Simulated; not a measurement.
Ga(SeMe2)H3 (C₂H₉GaSe). Total charge 0; triplet. Geometry PBE0-D4/def2-SVP, that of the neutral singlet; atoms count from 1.

```tsv
atom	x (Å)	y (Å)	z (Å)
Ga1	-1.705	0.611	1.102
Se2	-0.016	0.656	-0.888
C3	-0.011	-1.245	-1.268
C4	1.606	0.719	0.171
H5	0.012	-1.804	-0.323
H6	0.851	-1.496	-1.900
H7	-0.943	-1.467	-1.804
H8	1.515	0.024	1.016
H9	2.471	0.473	-0.457
H10	1.699	1.746	0.549
H11	-3.028	0.300	0.298
H12	-1.458	2.073	1.646
H13	-0.994	-0.590	1.858
```

At PBE0-D4/def2-TZVP a singlet of charge 0 lies 5.24 eV below the triplet at the same geometry.

Question: Estimate the Mulliken populations from the PBE0/def2-TZVP orbitals of the program.

Answer: 
```tsv
atom	charge (e)	spin (α − β)
Ga1	0.10	0.08
Se2	0.01	1.56
C3	-0.33	0.01
C4	-0.33	0.01
H5	0.14	0.06
H6	0.13	0.05
H7	0.14	0.03
H8	0.14	0.07
H9	0.13	0.05
H10	0.14	0.03
H11	-0.08	0.01
H12	-0.08	0.02
H13	-0.09	0.04
```
Mulliken values depend strongly on the basis.

Question: Where does the spin sit?

Answer: Summed by element: Ga 0.08, Se 1.56, C 0.02, H 0.34, of 2 unpaired in all. Largest on single atoms: Se2 1.56, Ga1 0.08, H8 0.07.

Question: And the Mayer bond orders between heavy atoms (over 0.3)?

Answer: Ga1–Se2 0.41 (2.61 Å); Se2–C3 0.56 (1.94 Å); Se2–C4 0.56 (1.94 Å).
